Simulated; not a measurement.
All-electron atom: Cf50+ in [Kr] 4d10 4f2. Method: Dirac Kohn-Sham, PBE, spin-unpolarised, spherical densities, finite nucleus; open shells fill j = l - 1/2 first; Fermi nuclear charge, rms radius 5.84 fm (estimated from 0.836 A^(1/3) + 0.57 fm); computed with a radial shooting solver on a logarithmic mesh with Libxc functionals.

Unscreened Slater integrals over Kohn-Sham orbitals (cm^-1). Large and small components are both included. Empty in this configuration: 4f7/2.

| integral | value |
|---|---|
| F0(4f5/2,4f5/2) | 736460 |
| F2(4f5/2,4f5/2) | 395570 |
| F4(4f5/2,4f5/2) | 259660 |
| F0(4f5/2,4d5/2) | 689370 |
| F2(4f5/2,4d5/2) | 339490 |
| F4(4f5/2,4d5/2) | 219110 |
| G1(4f5/2,4d5/2) | 329800 |
| G3(4f5/2,4d5/2) | 231810 |
| G5(4f5/2,4d5/2) | 171620 |
| F0(4f5/2,4d3/2) | 700390 |
| F2(4f5/2,4d3/2) | 347450 |
| G1(4f5/2,4d3/2) | 350480 |
| G3(4f5/2,4d3/2) | 243960 |
| F0(4f5/2,4p3/2) | 683860 |
| F2(4f5/2,4p3/2) | 338300 |
| G2(4f5/2,4p3/2) | 251760 |
| G4(4f5/2,4p3/2) | 188080 |
| F0(4f5/2,4f7/2) | 731520 |
| F2(4f5/2,4f7/2) | 393710 |
| F4(4f5/2,4f7/2) | 258630 |
| G2(4f5/2,4f7/2) | 388350 |
| G4(4f5/2,4f7/2) | 255260 |
| G6(4f5/2,4f7/2) | 187390 |
| F0(4d5/2,4d5/2) | 662930 |
| F2(4d5/2,4d5/2) | 336410 |
| F4(4d5/2,4d5/2) | 228980 |
| F0(4d5/2,4d3/2) | 672180 |
| F2(4d5/2,4d3/2) | 339870 |
| G2(4d5/2,4d3/2) | 336420 |
| G4(4d5/2,4d3/2) | 229140 |
| F0(4d5/2,4p3/2) | 657790 |
| F2(4d5/2,4p3/2) | 334470 |
| G1(4d5/2,4p3/2) | 411230 |
| G3(4d5/2,4p3/2) | 264450 |
| F0(4d5/2,4f7/2) | 685430 |
| F2(4d5/2,4f7/2) | 339890 |
| F4(4d5/2,4f7/2) | 220160 |
| G1(4d5/2,4f7/2) | 334700 |
| G3(4d5/2,4f7/2) | 235170 |
| G5(4d5/2,4f7/2) | 174100 |
| F0(4d3/2,4d3/2) | 682030 |
| F2(4d3/2,4d3/2) | 344380 |
| F0(4d3/2,4p3/2) | 666660 |
| F2(4d3/2,4p3/2) | 336910 |
| G1(4d3/2,4p3/2) | 406010 |
| G3(4d3/2,4p3/2) | 262290 |
| F0(4d3/2,4f7/2) | 696220 |
| F2(4d3/2,4f7/2) | 347610 |
| G3(4d3/2,4f7/2) | 243790 |
| G5(4d3/2,4f7/2) | 179700 |
| F0(4p3/2,4p3/2) | 654910 |
| F2(4p3/2,4p3/2) | 338260 |
| F0(4p3/2,4f7/2) | 680110 |
| F2(4p3/2,4f7/2) | 338950 |
| G2(4p3/2,4f7/2) | 255330 |
| G4(4p3/2,4f7/2) | 190550 |
| F0(4f7/2,4f7/2) | 726730 |
| F2(4f7/2,4f7/2) | 392050 |
| F4(4f7/2,4f7/2) | 257760 |
| F6(4f7/2,4f7/2) | 189250 |

The calculation behind this took 0.1 s of wall time on one thread (processor not recorded).
